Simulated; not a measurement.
The numbers below are computed, except where a source is named.
Mn2+, configuration [Ar] 3d5.

Code: a radial shooting solver on a logarithmic mesh with Libxc functionals. Model: Dirac Kohn-Sham, revPBE, spin-unpolarised, spherical densities, finite nucleus; open shells fill j = l - 1/2 first; Fermi nuclear charge, rms radius 3.7057 fm.

Energy parts (eV):
| part | energy |
|---|---|
| total | -31499.460 |
| kinetic | 31904.082 |
| electron-nucleus | -74845.988 |
| Hartree | 12850.364 |
| exchange-correlation | -1407.918 |

Orbitals (lengths in bohr, moments of r in powers of bohr; r(max) is where P^2 peaks):
1s1/2: occ. 2; eigenvalue (eV) -6446.714; r(max) 0.03986; small-component weight 8.07e-03
2s1/2: occ. 2; eigenvalue (eV) -761.2965; r(max) 0.2325; small-component weight 1.47e-03
2p1/2: occ. 2; eigenvalue (eV) -654.3836; r(max) 0.1867; small-component weight 1.45e-03
2p3/2: occ. 4; eigenvalue (eV) -643.9517; r(max) 0.1891; small-component weight 1.43e-03
3s1/2: occ. 2; eigenvalue (eV) -103.6339; r(max) 0.7368; small-component weight 3.14e-04
3p1/2: occ. 2; eigenvalue (eV) -73.1669; r(max) 0.7486; small-component weight 2.76e-04
3p3/2: occ. 4; eigenvalue (eV) -71.9035; r(max) 0.7556; small-component weight 2.71e-04
3d3/2: occ. 4; eigenvalue (eV) -24.2438; r(max) 0.7619; small-component weight 1.72e-04
3d5/2: occ. 1; eigenvalue (eV) -24.1206; r(max) 0.7644; small-component weight 1.71e-04

The highest occupied level is 3d5/2 at -24.121 eV. For comparison, the ionisation energy in NIST's Atomic Spectra Database is 33.67 eV (measured). In exact Kohn-Sham theory the highest level is minus the ionisation energy, but local and semilocal functionals leave it too shallow, through self-interaction and a potential that decays too fast; potentials with the right tail come closer. The density falls to 0.001 e/bohr^3 at r = 3.10 bohr. Summed over all electrons, <r^2> = 16.61 bohr^2, which gives a Langevin (diamagnetic) susceptibility term of -13.2 x 10^-6 cm^3/mol. The electron density at the nucleus is 1.317e+04 e/bohr^3.

Beside tabulated values, note that spin-unpolarised runs miss the spin-polarisation part of the exchange energy of open shells.

The run behind this needed 0.09 s on one thread (processor not recorded).
